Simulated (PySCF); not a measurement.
## Steps of a relaxation of [Gd(CN)2]+

[Gd(CN)2]+ (singlet in the valence; each metal's 4f electrons, 7 of them, lie in its core potential, out of spins and levels). PySCF 2.14.0, RKS PBE, Gd lcecp-1-SVP with ECP53, C def2-SVP, N def2-SVP; non-relativistic Hamiltonian with scalar-relativistic core potentials where named; density fitting; no spin-orbit coupling. Origin of the start: displaced along the imaginary mode. Columns: position (Å) and force (eV/Å). Energies are counted from the last step; some of the 27 steps are shown. Forces carry noise of the integration grid, about 0.01 to 0.03 eV/Å.

Run from Python with OMP_NUM_THREADS=2. Where DIIS fails, smearing, a level shift and second-order steps follow.
It took 92 s on 2 threads of Arm Neoverse V1, with other jobs on the host, from the converged density of the start.

```xyz
5
step 0  E = 0.803 eV
Gd    0.0003   -0.0317    0.0000     0.00   -0.54    0.00
C    -0.0020    0.2500    2.3521     0.00   -0.46    2.67
N     0.0003   -0.0355    3.5379    -0.01    0.73   -3.20
C    -0.0020    0.2500   -2.3521     0.00   -0.46   -2.67
N     0.0003   -0.0355   -3.5379    -0.01    0.73    3.20
```

```xyz
5
step 9  E = 0.087 eV
Gd    0.0071   -0.8947    0.0000     0.00   -0.02    0.00
C    -0.0027    0.3447    1.8885     0.00   -0.10    0.44
N    -0.0024    0.3013    3.0762     0.00    0.11   -0.38
C    -0.0027    0.3447   -1.8885     0.00   -0.10   -0.44
N    -0.0024    0.3013   -3.0762     0.00    0.11    0.38
```

```xyz
5
step 17  E = 0.012 eV
Gd    0.0090   -1.1321    0.0000     0.00    0.05    0.00
C    -0.0012    0.1487    1.8831     0.00    0.14    0.40
N    -0.0049    0.6160    2.9756     0.00   -0.16   -0.46
C    -0.0012    0.1487   -1.8831     0.00    0.14   -0.40
N    -0.0049    0.6160   -2.9756     0.00   -0.16    0.46
```

Task: Where does the relaxation end?

Result: It converges at step 26 in C2v:
```xyz
5
step 26  E = 0
Gd    0.0101   -1.2709    0.0000
C    -0.0007    0.0832    1.8232
N    -0.0060    0.7508    2.8006
C    -0.0007    0.0832   -1.8232
N    -0.0060    0.7508   -2.8006
```

Task: How did the contacts change?

Result: 
| contact | start (Å) | end (Å) |
| --- | --- | --- |
| Gd1–C2 (CN) | 2.369 | 2.271 |
| Gd1–C4 (CN) | 2.369 | 2.271 |


An lcecp potential fixes the number of 4f electrons, so in runs with it no electron can move into or out of that shell.
